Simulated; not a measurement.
Consider the formal exchange of groups at a C–Ge bond: `N#[C][GeH2][C]#N` + `C1CCCC1` → `N#CC1CCCC1` + `N#[C][GeH3]`.

Gas-phase electronic energies from the program, PBE0-D4/def2-TZVP geometries. CCSD(T)/CBS is the MP2 limit (def2-TZVPP, def2-QZVPP) plus CCSD(T) − MP2 in def2-TZVPP, frozen cores. For Ge outer-core shells are correlated without core-valence functions, which leaves a few kJ/mol of doubt a bond. Scalar relativity is left out up to krypton.

```json
{"species": "`N#[C][GeH2][C]#N`", "CCSD/def2-SVP energy (Eh)": "-2261.52735"}
{"species": "`C1CCCC1`", "CCSD/def2-SVP energy (Eh)": "-195.79833"}
{"species": "`N#CC1CCCC1`", "CCSD/def2-SVP energy (Eh)": "-287.71940"}
{"species": "`N#[C][GeH3]`", "CCSD/def2-SVP energy (Eh)": "-2169.60635"}
```

**Question.** Work out ΔE.

**Answer.** ΔE = (-287.71940) + (-2169.60635) − (-2261.52735) − (-195.79833) = -0.00007 Eh = -0.2 kJ/mol. CCSD(T)/CBS gives +4.5 kJ/mol.

Largest T1 diagnostic among the species: 0.014.

At CCSD(T), def2-SVP lies −5.7 kJ/mol from the extrapolated value and def2-TZVPP +3.5 kJ/mol. From BLYP to BHLYP (50 % exact exchange), in def2-TZVPP and without D4, ΔE moves by −3.8 kJ/mol.

Wall times of runs on species here: PBE0-D4/def2-TZVP vibrational analysis (4 runs), 20 s to 4.1 min each. They ran on 2 to 4 threads of various AMD EPYC, Arm Neoverse and Intel Xeon processors, plus one NVIDIA H100 GPU for one of the runs. Shared hosts and GPUs; development build.
